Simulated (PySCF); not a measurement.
Identify the unknown among the candidates.

All candidates are C4H10SSi.

* 1H NMR: chemical shifts (computed TMS as zero) by class: 4.01 (1 H), 3.69 (3 H), 3.41 (1 H), 2.79 (1 H), 2.60 (1 H), 2.50 (1 H), 1.27 (1 H), 1.20 (1 H) ppm [GIAO PBE0/pcSseg-1]
* 13C NMR: chemical shifts (computed TMS as zero) by class: 45.6 (1 C), 35.2 (1 C), 25.1 (1 C), 23.5 (1 C) ppm [GIAO PBE0/pcSseg-1]
* Polarisability: 94.5 au [PBE0/def2-SVPD]
* Rotational structure: rotational constants A, B, C: 5.593, 1.170, 1.021 GHz [GFN2-xTB]
* Dipole: 1.64 D [PBE0/def2-SVPD]
* NMR, other nuclei: isotropic shieldings of nuclei other than C and H, by class: 430 (1 Si), 433 (1 S) ppm [GIAO PBE0/pcSseg-1]

The electronic properties come from PySCF, for the isolated species, density fitting. Levels stand in brackets. The structure is a single GFN2-xTB conformer in the gas phase; no vibrational or solvent corrections. Each NMR value is the plain mean over a class of atoms that symmetry, rotation or inversion makes alike.

Question: Which candidate is it?
A. `S[SiH2]CC1CC1`
B. `CC[SiH]1CSC1`
C. `CCS[C@H]1C[SiH2]1`
D. `[SiH3]C[C@@H]1CCS1`

Answer: D. It is `[SiH3]C[C@@H]1CCS1`. Numbering: `[SiH3:1][CH2:2][C@@H:3]1[CH2:4][CH2:5][S:6]1`. Its formula, C4H10SSi, gives 1 degree of unsaturation: 1 ring and 0 π bonds in the structure found. 4 carbons fall into 4 classes; from least to most shielded: ring sp3 carbon bound to sulfur [C3] (45.6 ppm), four-membered-ring carbon [C4] (35.2 ppm), chain sp3 carbon bound to silicon [C2] (25.1 ppm), ring sp3 carbon bound to sulfur [C5] (23.5 ppm). Hydrogen classes from least to most shielded: 1 H on an sp3 carbon bound to sulfur, C3 (4.01 ppm), 3 H on an SiH3 silicon, Si1 (3.69 ppm), 1 H on an sp3 carbon bound to sulfur, C5 (3.41 ppm), 1 H on an sp3 carbon bound to sulfur, C5 (2.79 ppm), 1 H on a four-membered-ring carbon, C4 (2.60 ppm), 1 H on a four-membered-ring carbon, C4 (2.50 ppm), 1 H on an sp3 carbon bound to silicon, C2 (1.27 ppm), 1 H on an sp3 carbon bound to silicon, C2 (1.20 ppm). The other shieldings belong to: 430 ppm, SiH3 silicon [Si1]; 433 ppm, sulfide sulfur [S6]. The optimised geometry has point group C1 and is an asymmetric top.

The others, at the same levels:
- `S[SiH2]CC1CC1` fails: it has 3 carbon classes against 4; its computed 13C shifts are 26.8 (1 C), 8.8 (1 C), 8.8 (2 C) ppm, 1H shifts are 4.81 (2 H), 0.88 (2 H), 0.61 (1 H), 0.53 (2 H), 0.04 (2 H), -0.34 (1 H) ppm and rotational constant A is 7.534 GHz (against 5.593 GHz).
- `CC[SiH]1CSC1` fails: it has 3 carbon classes against 4; its computed 13C shifts are 19.0 (2 C), 13.0 (1 C), 8.3 (1 C) ppm, 1H shifts are 5.41 (1 H), 2.58 (2 H), 2.41 (2 H), 1.10 (2 H), 1.03 (3 H) ppm and smallest rotational constant is 1.125 GHz (against 1.021 GHz).
- `CCS[C@H]1C[SiH2]1` fails: its computed 13C shifts are 30.0 (1 C), 17.0 (1 C), 14.3 (1 C), 6.1 (1 C) ppm, 1H shifts are 2.93 (1 H), 2.72 (1 H), 2.16 (1 H), 1.78 (1 H), 1.69 (1 H), 1.36 (1 H), 1.23 (3 H), 0.50 (1 H) ppm and rotational constant A is 3.317 GHz (against 5.593 GHz).

Each candidate is one conformer, not necessarily the lowest. The conformers computed, where there is a choice (atom-mapped SMILES and torsion angles):
- `[SiH3:1][CH2:2][C@@H:3]1[CH2:4][CH2:5][S:6]1`: Si1–C2–C3–C4 -70°
- `[SH:1][SiH2:2][CH2:3][CH:4]1[CH2:5][CH2:6]1`: S1–Si2–C3–C4 180°, Si2–C3–C4–C5 -150°, H–S1–Si2–C3 35°
- `[CH3:1][CH2:2][SiH:3]1[CH2:4][S:5][CH2:6]1`: C1–C2–Si3–C4 -174°
- `[CH3:1][CH2:2][S:3][C@H:4]1[CH2:5][SiH2:6]1`: C1–C2–S3–C4 -81°, C2–S3–C4–C5 -77°

Cost: 8 timed runs behind this (inputs of 16 atoms) took 25 s to 1.9 min of wall time each (median 61 s), on one thread of various AMD EPYC, Arm Neoverse and Intel Xeon processors. For example: TDDFT PBE0/def2-SVPD, 31 s; PBE0/pcSseg-1 NMR shielding (4 runs), 25 to 62 s each. Each time covers all that its run computed. The hosts were shared with other jobs, which can slow a run.
